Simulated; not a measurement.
Values are calculated unless marked as measured or tabulated.
All-electron atom: Nb38+ in [He] 2s0.75 2p0.25 (fractional occupations, a model configuration).

Code: a radial shooting solver on a logarithmic mesh with Libxc functionals. Model: scalar-relativistic Kohn-Sham, BLYP, spin-unpolarised, spherical densities, finite nucleus; Fermi nuclear charge, rms radius 4.324 fm; without spin polarisation the odd electron is poorly described.

Energy parts (eV):
total: -51474.790
kinetic: 53821.369
electron-nucleus: -106483.071
Hartree: 2000.575
exchange-correlation: -813.664

Orbitals (lengths in bohr, moments of r in powers of bohr):
| orbital | occ. | eigenvalue (eV) | <1/r> |
|---|---|---|---|
| 1s | 2 | -22191.86 | 42.58 |
| 2s | 0.75 | -5349.983 | 10.36 |
| 2p | 0.25 | -5186.349 | 10.05 |

The highest occupied level is 2p at -5186.3 eV. The electron density at the nucleus is 7.864e+04 e/bohr^3 (large components only). Summed over all electrons, <r^2> = 0.02704 bohr^2, which gives a Langevin (diamagnetic) susceptibility term of -0.0214 x 10^-6 cm^3/mol.

The calculation behind this took 0.04 s of wall time on one thread (processor not recorded).
